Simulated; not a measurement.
Singlet and triplet states: SiXY, Y = H. Isolated molecules, 0 K electronic values unless said otherwise. Strings in code marks are SMILES.

Quantity: adiabatic spin-state energy; case `[SiH]Cl`: multiplicity 3 minus multiplicity 1. Reference level: composite: frozen-core CCSD(T) with HF/cc-pVQZ and the correlation energy extrapolated as X^-3 from cc-pVTZ and cc-pVQZ, plus CCSDT(Q) minus CCSD(T) in cc-pVDZ // PBE0-D3(BJ)/def2-TZVP, which gives 34.3 kcal/mol and has limits of its own. All levels are single points, each species at its own geometry of the level named after //, DFT without a dispersion term. Costs are rough core-time ratios to PBE on a shared machine, summed over the species compared; in molecules this small the fixed start-up share makes them lower than scaling laws suggest.

```tsv
level	cost relative to PBE	difference from the reference (kcal/mol)
PBE/cc-pVTZ	1.0	-3.95
PBE0/cc-pVTZ	1.2	-5.42
frozen-core SC-NEVPT2@CASSCF(2e,2o)/cc-pVTZ	1.3	-2.17
CAM-B3LYP/cc-pVTZ	1.3	-0.93
r2SCAN0/cc-pVTZ	2.0	-9.80
frozen-core CCSDT(Q)/6-31g	2.7	-6.95
frozen-core CCSD(T)/cc-pVTZ	3	-0.42
frozen-core CCSDT(Q)/cc-pVDZ	9	-1.00
frozen-core CCSDTQ/6-31g	60	-6.94
```
